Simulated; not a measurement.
# Molecular dynamics of LiH$_{17}$O$_{9}$

input.yaml

```yaml
crystal:
  lattice:
    - [6.78532, 0.0, 0.0]
    - [0.0, 6.78532, 0.0]
    - [0.0, 0.0, 6.78532]
  atoms:
    - { symbol: O, position: [0.87565061, 0.13706095, 0.04382611] }
    - { symbol: H, position: [0.92655129, 0.23029587, 0.14212999] }
    - { symbol: H, position: [0.90067509, 0.19666222, -0.08259472] }
    - { symbol: O, position: [0.52073243, 0.79109172, 0.45396443] }
    - { symbol: H, position: [0.59720383, 0.91228206, 0.46071795] }
    - { symbol: H, position: [0.57457212, 0.70952509, 0.5586033] }
    - { symbol: O, position: [-0.00137645, 0.7922003, 0.25985334] }
    - { symbol: H, position: [-0.04548012, 0.87444297, 0.15085313] }
    - { symbol: H, position: [-0.02798578, 0.65714914, 0.2229802] }
    - { symbol: O, position: [0.61102688, 0.59625539, 0.82728595] }
    - { symbol: H, position: [0.49721048, 0.51625088, 0.7936944] }
    - { symbol: H, position: [0.57968992, 0.64157728, 0.95829414] }
    - { symbol: O, position: [0.66033925, 0.18554988, 0.4751208] }
    - { symbol: H, position: [0.58116931, 0.23279358, 0.36681792] }
    - { symbol: H, position: [0.7921988, 0.24076479, 0.45208607] }
    - { symbol: O, position: [0.28748684, 0.31984611, 0.71474863] }
    - { symbol: H, position: [0.19706786, 0.33478254, 0.5981489] }
    - { symbol: H, position: [0.40162455, 0.25350671, 0.66001713] }
    - { symbol: O, position: [0.38750958, 0.05771272, 0.12235702] }
    - { symbol: H, position: [0.52423805, 0.07836638, 0.08825014] }
    - { symbol: H, position: [0.3158977, 0.11421218, 0.01269191] }
    - { symbol: O, position: [0.30572696, 0.52493491, 0.14286046] }
    - { symbol: H, position: [0.27577216, 0.48137381, 0.01033037] }
    - { symbol: H, position: [0.21790337, 0.44064732, 0.23109634] }
    - { symbol: Li, position: [0.29074901, 0.77249707, 0.29215939] }
    - { symbol: O, position: [0.06508805, 0.33241509, 0.37337702] }
    - { symbol: H, position: [0.1235469, 0.20486365, 0.34947847] }
basis:
  ecutwfc: 500.0
kpoints:
  mp_grid: { grid: [1, 1, 1] }
hamiltonian:
  xc: r2scan
  dispersion: d3bj
scf:
  occupations: { method: fermi_dirac, width: 0.02 }
  lower_state_search: "off"
md:
  timestep: 0.5
  n_steps: 30
  ensemble: nvt_langevin
  temperature: 300.0
  initial_velocities: maxwell_boltzmann
  seed: 653685
  friction: 0.02
```

Run as:

```bash
$ dft run input.yaml --threads 1 --pin off --max-ram 3072MiB --backend cpu --events-out ev --progress --plain --runs-dir out
```

It starts from a partly relaxed structure (largest force component 0.35 eV/Å).

Output, in part (one step line in 2):

```
md step     0: t =     0.00 fs  T =   288.9 K  F+E_penalty+E_count = -5598.12876083 eV  E_kin = 1.008228 eV  (9 SCF iters)
md step     2: t =     1.00 fs  T =   269.7 K  F+E_penalty+E_count = -5598.00332659 eV  E_kin = 0.941153 eV  (8 SCF iters)
md step     4: t =     2.00 fs  T =   225.2 K  F+E_penalty+E_count = -5597.82686335 eV  E_kin = 0.785822 eV  (8 SCF iters)
md step     6: t =     3.00 fs  T =   207.4 K  F+E_penalty+E_count = -5597.80100701 eV  E_kin = 0.723868 eV  (6 SCF iters)
md step     8: t =     4.00 fs  T =   216.2 K  F+E_penalty+E_count = -5597.91718844 eV  E_kin = 0.754621 eV  (6 SCF iters)
md step    10: t =     5.00 fs  T =   238.9 K  F+E_penalty+E_count = -5597.96760264 eV  E_kin = 0.833785 eV  (8 SCF iters)
md step    12: t =     6.00 fs  T =   210.8 K  F+E_penalty+E_count = -5597.84480265 eV  E_kin = 0.735627 eV  (6 SCF iters)
md step    14: t =     7.00 fs  T =   218.5 K  F+E_penalty+E_count = -5597.74729396 eV  E_kin = 0.762609 eV  (6 SCF iters)
md step    16: t =     8.00 fs  T =   248.6 K  F+E_penalty+E_count = -5597.82996639 eV  E_kin = 0.867617 eV  (6 SCF iters)
md step    18: t =     9.00 fs  T =   263.5 K  F+E_penalty+E_count = -5597.91722757 eV  E_kin = 0.919594 eV  (6 SCF iters)
md step    20: t =    10.00 fs  T =   258.0 K  F+E_penalty+E_count = -5597.87786299 eV  E_kin = 0.900523 eV  (8 SCF iters)
md step    22: t =    11.00 fs  T =   206.5 K  F+E_penalty+E_count = -5597.75792070 eV  E_kin = 0.720768 eV  (5 SCF iters)
md step    24: t =    12.00 fs  T =   199.0 K  F+E_penalty+E_count = -5597.73146828 eV  E_kin = 0.694356 eV  (6 SCF iters)
md step    26: t =    13.00 fs  T =   204.8 K  F+E_penalty+E_count = -5597.79065367 eV  E_kin = 0.714716 eV  (6 SCF iters)
md step    28: t =    14.00 fs  T =   196.4 K  F+E_penalty+E_count = -5597.79639593 eV  E_kin = 0.685371 eV  (6 SCF iters)
md step    30: t =    15.00 fs  T =   177.8 K  F+E_penalty+E_count = -5597.72098509 eV  E_kin = 0.620505 eV  (8 SCF iters)
```

All steps were run. The mean temperature of the second half is 26 % below the set value. A run of 0.015 ps of so small a system gives no equilibrium averages. Limits of this set-up: coarse k mesh.

Mean squared displacements from the first frame to the last, about the centre of mass: O 0.01 Å², H 0.04 Å², Li 0.06 Å².

Last frame:

```xyz
27
Lattice="6.7853 0.0000 0.0000 0.0000 6.7853 0.0000 0.0000 0.0000 6.7853" Properties=species:S:1:pos:R:3
O 5.949 0.956 0.275
H 6.293 1.589 0.968
H 5.862 1.427 -0.562
O 3.518 5.410 3.115
H 3.943 6.285 3.313
H 3.698 4.905 3.903
O 0.053 5.327 1.830
H -0.346 5.926 1.137
H -0.346 4.497 1.762
O 4.172 4.105 5.570
H 3.431 3.479 5.319
H 3.829 4.434 6.411
O 4.438 1.169 3.262
H 4.105 1.582 2.472
H 5.386 1.461 3.100
O 1.972 2.254 4.843
H 1.342 2.268 4.000
H 2.578 1.586 4.555
O 2.626 0.320 0.852
H 3.573 0.308 0.576
H 2.142 0.947 0.297
O 2.078 3.497 0.925
H 2.043 2.956 0.151
H 1.417 3.059 1.546
Li 1.968 5.349 1.767
O 0.413 2.205 2.484
H 0.944 1.447 2.332
```

The run took 12 min on 1 thread of Arm Neoverse V1, with other jobs on the host, peak memory 0.94 GiB.
